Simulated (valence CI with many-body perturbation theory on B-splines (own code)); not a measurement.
Forbidden lines of Fr XXXIX

Method: configuration interaction combined with many-body perturbation theory (CI+MBPT): three valence electrons over a frozen Dirac-Fock core [Kr] 4d10, a basis of 7 s, 7 p, 7 d, 7 f, 4 g, 2 h functions for each j, with the one-electron correlation potential Σ1, the two-electron term Σ2, the three-electron term Σ3, Breit, model QED; selected CI, second order for the rest, scaled by the run's own slope (own B-spline code, finite nucleus).

No measured spectrum was set against this ion. As an estimate, large intervals hold to a few tenths of a per cent, small ones and those within an open d or f shell to about a per cent. Excitations out of the core, of the other parity, are not computed and may begin above about 220 eV (a cautious bound); beyond it only levels of the ground parity were kept, without lifetimes.

Lines 1 to 50 of 120 in falling wavelength, among levels below 220.36 eV, chosen from the decays that carry over 1 % of a level's rate. Wavelengths and rates use the calculated energies. Weak lines are less certain than strong ones. Lines between different terms over intervals too small for the method are left out, as are lines whose strength nearly cancels. Where a level lies close to another of its J and parity, the split of strength between their lines is uncertain.

Levels are named by their leading jj configuration (3d3/2^4 stands for four electrons in 3d with j = 3/2), which in mixed levels can hold well under half, so a name can repeat and another be missing. Letters in brackets count levels of one name in rising energy.

| λ vac (nm) | Upper | Lower | Type | A (s⁻¹) | Branch % |
| --- | --- | --- | --- | --- | --- |
| 497.0 | (4f5/2^2 4f7/2) J=7/2 [a] | (4f5/2^2 4f7/2) J=9/2 [a] | M1 | 1.07e+02 | 5.8 |
| 388.1 | (4f5/2^2 4f7/2) J=15/2 | (4f5/2^2 4f7/2) J=13/2 | M1 | 2.48e+02 | 100.0 |
| 375.3 | (4f5/2 4f7/2^2) J=15/2 | (4f5/2 4f7/2^2) J=13/2 [a] | M1 | 1.33e+02 | 1.4 |
| 364.4 | (4f5/2^2 4f7/2) J=9/2 [b] | (4f5/2^2 4f7/2) J=7/2 [b] | M1 | 3.66e+02 | 13.7 |
| 362.9 | (4f5/2 4f7/2^2) J=1/2 | (4f5/2 4f7/2^2) J=3/2 [a] | M1 | 1.85e+02 | 2.1 |
| 337.9 | (4f5/2^2 4f7/2) J=9/2 [a] | (4f5/2^2 4f7/2) J=11/2 [a] | M1 | 1.85e+02 | 2.2 |
| 331.3 | (4f5/2^3) J=5/2 | (4f5/2^3) J=3/2 | M1 | 7.26e+01 | 98.3 |
| 281.0 | (4f5/2^2 4f7/2) J=5/2 [a] | (4f5/2^3) J=5/2 | M1 | 2.62e+02 | 4.9 |
| 268.9 | (4f5/2^2 4f7/2) J=3/2 [a] | (4f5/2^3) J=5/2 | M1 | 1.46e+02 | 3.0 |
| 251.3 | (4f5/2^2 4f7/2) J=13/2 | (4f5/2^2 4f7/2) J=11/2 [a] | M1 | 1.66e+03 | 100.0 |
| 247.8 | (4f5/2^2 4f7/2) J=1/2 | (4f5/2^2 4f7/2) J=3/2 [a] | M1 | 3.89e+02 | 6.0 |
| 246.5 | (4f5/2 4f7/2^2) J=11/2 [b] | (4f5/2 4f7/2^2) J=9/2 [a] | M1 | 6.70e+02 | 7.9 |
| 243.0 | (4f5/2 4f7/2^2) J=13/2 [b] | (4f5/2 4f7/2^2) J=11/2 [a] | M1 | 1.22e+02 | 2.0 |
| 241.8 | (4f5/2^2 4f7/2) J=3/2 [b] | (4f5/2^2 4f7/2) J=3/2 [a] | M1 | 7.68e+02 | 21.3 |
| 239.2 | (4f5/2 4f7/2^2) J=11/2 [a] | (4f5/2^2 4f7/2) J=11/2 [b] | M1 | 1.79e+02 | 1.9 |
| 232.8 | (4f5/2^2 4f7/2) J=3/2 [b] | (4f5/2^2 4f7/2) J=5/2 [a] | M1 | 1.91e+02 | 5.3 |
| 224.7 | (4f5/2^2 4f7/2) J=5/2 [b] | (4f5/2^2 4f7/2) J=5/2 [a] | M1 | 2.11e+02 | 2.7 |
| 217.1 | (4f5/2 4f7/2^2) J=3/2 [a] | (4f5/2^2 4f7/2) J=5/2 [b] | M1 | 6.88e+02 | 4.6 |
| 210.6 | (4f5/2^2 4f7/2) J=9/2 [b] | (4f5/2^2 4f7/2) J=7/2 [a] | M1 | 8.83e+01 | 3.3 |
| 203.2 | (4f5/2^2 4f7/2) J=11/2 [b] | (4f5/2^2 4f7/2) J=13/2 | M1 | 2.19e+02 | 11.6 |
| 191.8 | (4f5/2 4f7/2^2) J=9/2 [a] | (4f5/2^2 4f7/2) J=7/2 [b] | M1 | 7.74e+02 | 4.7 |
| 191.0 | (4f5/2 4f7/2^2) J=17/2 | (4f5/2 4f7/2^2) J=15/2 | M1 | 9.30e+02 | 16.7 |
| 176.0 | (4f5/2 4f7/2^2) J=7/2 [a] | (4f5/2^2 4f7/2) J=7/2 [b] | M1 | 4.32e+02 | 3.0 |
| 170.9 | (4f5/2^2 4f7/2) J=7/2 [b] | (4f5/2^3) J=5/2 | M1 | 6.04e+03 | 93.5 |
| 168.5 | (4f5/2 4f7/2^2) J=13/2 [a] | (4f5/2^2 4f7/2) J=13/2 | M1 | 1.68e+03 | 8.9 |
| 168.3 | (4f5/2^2 4f7/2) J=11/2 [b] | (4f5/2^2 4f7/2) J=9/2 [a] | M1 | 7.44e+02 | 39.2 |
| 166.1 | (4f5/2 4f7/2^2) J=15/2 | (4f5/2^2 4f7/2) J=15/2 | M1 | 3.54e+03 | 38.1 |
| 163.8 | (4f5/2 4f7/2^2) J=9/2 [b] | (4f5/2^2 4f7/2) J=9/2 [b] | M1 | 2.91e+03 | 23.1 |
| 163.4 | (4f5/2 4f7/2^2) J=5/2 [a] | (4f5/2^2 4f7/2) J=3/2 [b] | M1 | 1.03e+03 | 9.5 |
| 155.1 | (4f5/2^2 4f7/2) J=7/2 [c] | (4f5/2 4f7/2^2) J=7/2 [b] | M1 | 7.70e+02 | 8.5 |
| 153.2 | (4f5/2 4f7/2^2) J=11/2 [b] | (4f5/2^2 4f7/2) J=9/2 [b] | M1 | 1.10e+03 | 13.1 |
| 152.8 | (4f5/2 4f7/2^2) J=7/2 [b] | (4f5/2^2 4f7/2) J=9/2 [b] | M1 | 3.02e+02 | 5.2 |
| 152.0 | (4f5/2^2 4f7/2) J=5/2 [a] | (4f5/2^3) J=3/2 | M1 | 5.10e+03 | 95.1 |
| 148.4 | (4f5/2^2 4f7/2) J=3/2 [a] | (4f5/2^3) J=3/2 | M1 | 4.77e+03 | 97.0 |
| 147.9 | (4f5/2^2 4f7/2) J=9/2 [b] | (4f5/2^2 4f7/2) J=9/2 [a] | M1 | 1.59e+03 | 59.3 |
| 145.2 | (4f5/2^2 4f7/2) J=7/2 [c] | (4f5/2 4f7/2^2) J=9/2 [b] | M1 | 6.46e+02 | 7.1 |
| 142.6 | (4f5/2^2 4f7/2) J=11/2 [a] | (4f5/2^3) J=9/2 | M1 | 1.12e+04 | 100.0 |
| 140.2 | (4f5/2 4f7/2^2) J=7/2 [b] | (4f5/2^2 4f7/2) J=5/2 [b] | M1 | 4.07e+03 | 70.9 |
| 138.6 | (4f5/2 4f7/2^2) J=9/2 [a] | (4f5/2^2 4f7/2) J=7/2 [a] | M1 | 3.57e+03 | 21.6 |
| 137.3 | (4f5/2 4f7/2^2) J=13/2 [b] | (4f5/2 4f7/2^2) J=13/2 [a] | M1 | 6.24e+02 | 10.1 |
| 136.2 | (4f5/2 4f7/2^2) J=11/2 [b] | (4f5/2^2 4f7/2) J=11/2 [b] | M1 | 5.13e+03 | 60.7 |
| 133.0 | (4f5/2 4f7/2^2) J=1/2 | (4f5/2^2 4f7/2) J=3/2 [b] | M1 | 6.69e+03 | 74.4 |
| 131.8 | (4f7/2^3) J=9/2 | (4f5/2 4f7/2^2) J=11/2 [a] | M1 | 1.11e+03 | 6.3 |
| 131.3 | (4f5/2 4f7/2^2) J=1/2 | (4f5/2^2 4f7/2) J=1/2 | M1 | 9.77e+02 | 10.9 |
| 130.1 | (4f5/2 4f7/2^2) J=7/2 [a] | (4f5/2^2 4f7/2) J=7/2 [a] | M1 | 3.55e+03 | 24.6 |
| 129.6 | (4f7/2^3) J=15/2 | (4f5/2 4f7/2^2) J=15/2 | M1 | 5.78e+03 | 27.4 |
| 127.3 | (4f5/2^2 4f7/2) J=3/2 [b] | (4f5/2^3) J=5/2 | M1 | 2.35e+03 | 65.2 |
| 125.4 | (4f5/2 4f7/2^2) J=7/2 [a] | (4f5/2^2 4f7/2) J=5/2 [a] | M1 | 1.02e+04 | 70.6 |
| 124.9 | (4f5/2^2 4f7/2) J=5/2 [b] | (4f5/2^3) J=5/2 | M1 | 3.67e+03 | 47.9 |
| 124.8 | (4f7/2^3) J=9/2 | (4f5/2 4f7/2^2) J=7/2 [a] | M1 | 6.55e+03 | 36.9 |

Run time: the calculation behind this took 60 s (wall time) on one thread of Intel Xeon at 2.3 GHz. The host was shared with other jobs.
